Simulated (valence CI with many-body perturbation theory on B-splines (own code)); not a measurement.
**E1 transitions of Ds⁶⁺**

Calculated by valence CI with perturbative core correlation (CI+MBPT): four valence electrons over a frozen Dirac-Fock core [Rn] 5f14, a basis of 7 s, 7 p, 8 d, 6 f, 4 g, 1 h functions for each j, with the one-electron correlation potential Σ1 (screened to all orders), the two-electron term Σ2, the three-electron term Σ3, Breit, model QED; selected single and double excitations, second order for the rest, scaled by the run's own slope (own B-spline code, finite nucleus).

No measured levels were compared; by estimate terms of the open shell hold to 2 to 4 % of their energy, and close levels can change places; different configurations can be misplaced against each other by 1,000 to 8,000 cm⁻¹. The list stops below the first excitations out of the core. The start configuration was taken from a lighter ion of the sequence.

Lines 51 to 100 of 600 in falling wavelength, among levels below 269920 cm⁻¹, chosen from the strongest by gf and those to the six lowest levels. Wavelengths and rates use the calculated energies, so an error of 2000 cm⁻¹ moves a line at 1182 Å by 2.4 % and its rate by three times that or more. Electric multipoles are in the length gauge, E1 and E2 with the static RPA response of the core. Weak lines are less certain than strong ones. Lines between different terms over intervals too small for the method are left out, as are lines whose strength nearly cancels. Where a level lies close to another of its J and parity, the split of strength between their lines is uncertain. The highest levels of a list are the least certain.

Levels are named by their leading jj configuration (3d3/2^4 stands for four electrons in 3d with j = 3/2), which in mixed levels can hold well under half, so a name can repeat and another be missing. Letters in brackets count levels of one name in rising energy.

```tsv
λ vac (Å)	Upper	Lower	A (s⁻¹)	S (a.u.)
1182	(6d3/2 6d5/2^2 7p1/2) J=2 [b]	(6d3/2 6d5/2^2 7s) J=3 [b]	4.71e+08	1.92e+00
1182	(6d3/2 6d5/2 7s 7p1/2) J=2	(6d5/2^3 7s) J=3	1.01e+08	4.12e-01
1182	(6d3/2^2 7s 7p1/2) J=2 [a]	(6d3/2 6d5/2^2 7s) J=3 [c]	9.02e+07	3.68e-01
1181	(6d3/2 6d5/2^2 7p1/2) J=1 [a]	(6d3/2 6d5/2^2 7s) J=2 [a]	2.70e+08	6.58e-01
1179	(6d3/2 6d5/2^2 7p1/2) J=0	(6d3/2 6d5/2^2 7s) J=1 [a]	7.63e+08	6.18e-01
1179	(6d3/2^2 6d5/2 7p1/2) J=5	(6d3/2^2 6d5/2 7s) J=5	3.89e+08	3.47e+00
1174	(6d3/2^2 6d5/2 7p1/2) J=4 [b]	(6d3/2^2 6d5/2 7s) J=4 [b]	2.29e+08	1.65e+00
1173	(6d3/2 6d5/2^2 7p1/2) J=1 [c]	(6d3/2 6d5/2^2 7s) J=1 [c]	1.55e+08	3.70e-01
1169	(6d3/2^3 7p1/2) J=2	(6d3/2^3 7s) J=1	5.09e+08	2.01e+00
1166	(6d3/2^2 6d5/2 7p1/2) J=4 [a]	(6d3/2 6d5/2^3) J=3 [c]	5.19e+07	3.66e-01
1166	(6d3/2 6d5/2^2 7p1/2) J=5 [b]	(6d3/2 6d5/2^2 7s) J=5 [b]	3.40e+08	2.92e+00
1166	(6d3/2^3 7p3/2) J=3	(6d3/2 6d5/2^2 7s) J=4 [c]	1.01e+08	5.54e-01
1165	(6d3/2 6d5/2^2 7p1/2) J=1 [a]	(6d3/2 6d5/2^2 7s) J=1 [a]	3.73e+08	8.73e-01
1164	(6d3/2^2 6d5/2 7p3/2) J=2 [c]	(6d5/2^3 7s) J=2 [a]	8.95e+07	3.48e-01
1163	(6d3/2^2 6d5/2 7p1/2) J=5	(6d3/2 6d5/2^3) J=4 [b]	1.97e+08	1.69e+00
1163	(6d3/2 6d5/2^2 7p1/2) J=4 [c]	(6d3/2 6d5/2^2 7s) J=4 [c]	3.61e+08	2.52e+00
1160	(6d3/2^3 7p1/2) J=2	(6d3/2^2 6d5/2^2) J=2 [c]	7.96e+07	3.06e-01
1160	(6d3/2 6d5/2 7s 7p1/2) J=3	(6d5/2^3 7s) J=3	1.94e+08	1.04e+00
1158	(6d3/2^2 6d5/2 7p1/2) J=4 [b]	(6d3/2^2 6d5/2 7s) J=3 [b]	5.39e+07	3.72e-01
1156	(6d3/2^2 6d5/2 7p3/2) J=2 [c]	(6d5/2^3 7s) J=1	9.22e+07	3.52e-01
1153	(6d3/2 6d5/2^2 7p1/2) J=4 [a]	(6d3/2 6d5/2^2 7s) J=4 [a]	2.68e+08	1.82e+00
1152	(6d5/2^3 7p1/2) J=1	(6d5/2^3 7s) J=2 [a]	3.78e+08	8.56e-01
1151	(6d3/2^2 6d5/2 7p1/2) J=1 [a]	(6d3/2^2 6d5/2 7s) J=1 [a]	2.31e+08	5.21e-01
1149	(6d3/2 6d5/2^2 7p1/2) J=1 [c]	(6d3/2 6d5/2^2 7s) J=2 [d]	5.97e+08	1.34e+00
1146	(6d3/2^2 6d5/2 7p1/2) J=2 [a]	(6d3/2 6d5/2^3) J=3 [b]	1.82e+08	6.77e-01
1146	(6d3/2 6d5/2^2 7p1/2) J=3 [a]	(6d3/2 6d5/2^2 7s) J=4 [a]	5.56e+08	2.89e+00
1146	(6d3/2^2 6d5/2 7p1/2) J=3 [a]	(6d3/2 6d5/2^3) J=3 [b]	2.19e+08	1.14e+00
1146	(6d3/2 6d5/2^2 7p1/2) J=2 [c]	(6d3/2 6d5/2^2 7s) J=3 [c]	3.77e+08	1.40e+00
1142	(6d3/2^3 7p1/2) J=1	(6d3/2^3 7s) J=2	5.48e+08	1.21e+00
1142	(6d3/2^2 6d5/2 7p1/2) J=2 [b]	(6d3/2 6d5/2^3) J=1 [b]	1.33e+08	4.87e-01
1141	(6d3/2 6d5/2^2 7p1/2) J=4 [a]	(6d3/2 6d5/2^2 7s) J=5 [a]	1.90e+08	1.26e+00
1138	(6d3/2^2 6d5/2 7p1/2) J=1 [a]	(6d3/2^2 6d5/2 7s) J=2 [a]	2.80e+08	6.11e-01
1135	(6d3/2^2 6d5/2 7p1/2) J=4 [a]	(6d3/2^2 6d5/2 7s) J=4 [a]	3.88e+08	2.52e+00
1133	(6d3/2 6d5/2^2 7p1/2) J=4 [b]	(6d3/2 6d5/2^2 7s) J=3 [a]	1.14e+08	7.37e-01
1133	(6d5/2^3 7p1/2) J=2 [b]	(6d5/2^3 7s) J=3	4.77e+08	1.71e+00
1131	(6d3/2^2 6d5/2 7p3/2) J=3 [e]	(6d5/2^3 7s) J=3	1.59e+08	7.93e-01
1130	(6d3/2^2 6d5/2 7p1/2) J=0	(6d3/2^2 6d5/2 7s) J=1 [a]	7.20e+08	5.12e-01
1128	(6d3/2 6d5/2^2 7p1/2) J=3 [d]	(6d3/2 6d5/2^2 7s) J=4 [c]	5.01e+08	2.48e+00
1124	(6d3/2 6d5/2^2 7p1/2) J=2 [a]	(6d3/2^2 6d5/2 7s) J=2 [c]	8.57e+07	3.00e-01
1123	(6d3/2 6d5/2^2 7p1/2) J=4 [c]	(6d3/2 6d5/2^2 7s) J=3 [c]	4.78e+07	3.01e-01
1114	(6d3/2^2 6d5/2 7p1/2) J=5	(6d3/2^2 6d5/2 7s) J=4 [a]	6.23e+07	4.68e-01
1111	(6d3/2 6d5/2^2 7p1/2) J=3 [c]	(6d3/2 6d5/2^2 7s) J=3 [b]	4.56e+08	2.16e+00
1110	(6d3/2 6d5/2^2 7p1/2) J=6	(6d3/2 6d5/2^2 7s) J=6	5.71e+08	5.02e+00
1108	(6d3/2^2 6d5/2 7p1/2) J=2 [a]	(6d3/2^2 6d5/2 7s) J=3 [a]	3.00e+08	1.01e+00
1108	(6d3/2^2 6d5/2 7p1/2) J=3 [a]	(6d3/2^2 6d5/2 7s) J=3 [a]	2.73e+08	1.28e+00
1108	(6d5/2^3 7p1/2) J=4	(6d5/2^3 7s) J=5	7.63e+08	4.61e+00
1105	(6d3/2^2 6d5/2 7p1/2) J=2 [c]	(6d3/2^2 6d5/2 7s) J=3 [c]	8.14e+08	2.71e+00
1104	(6d3/2^3 7p3/2) J=2	(6d3/2 6d5/2^2 7s) J=3 [c]	1.34e+08	4.43e-01
1093	(6d3/2 6d5/2^2 7p1/2) J=1 [b]	(6d3/2 6d5/2^2 7s) J=2 [a]	3.36e+08	6.48e-01
1086	(6d3/2 6d5/2^2 7p1/2) J=5 [a]	(6d3/2 6d5/2^2 7s) J=5 [a]	5.33e+08	3.71e+00
```

The calculation behind this took 5.1 min of wall time on one thread of Arm Neoverse V1. The host was shared, so the time is rough.
